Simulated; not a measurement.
Am61+, configuration [Ar] 3d10 4s2 4p4 (the NIST ground configuration). Calculated with a radial shooting solver on a logarithmic mesh with Libxc functionals: scalar-relativistic Kohn-Sham, BLYP, spin-polarised, spherical densities, finite nucleus; open shells are filled with parallel spins first (spin-orbit coupling, left out, can overturn this in heavy ions); Fermi nuclear charge, rms radius 5.9048 fm.

Unscreened Slater integrals over Kohn-Sham orbitals (hartree). They are taken over the spin-up orbitals.

F0(4p,4p): 3.1033
F2(4p,4p): 1.6029
F0(4p,4s): 3.1716
G1(4p,4s): 2.1135
F0(4p,3d): 3.9169
F2(4p,3d): 1.1622
G1(4p,3d): 0.37508
G3(4p,3d): 0.38323
F0(4s,4s): 3.2488
F0(4s,3d): 4.0464
G2(4s,3d): 0.40587
F0(3d,3d): 6.9886
F2(3d,3d): 3.5877
F4(3d,3d): 2.3148

Derived for the open shells (J is the average intra-shell exchange parameter used in DFT+U). 4p: J = F2/5 = 0.3206 hartree.

Run time: the calculation behind this took 0.23 s on one thread (processor not recorded).
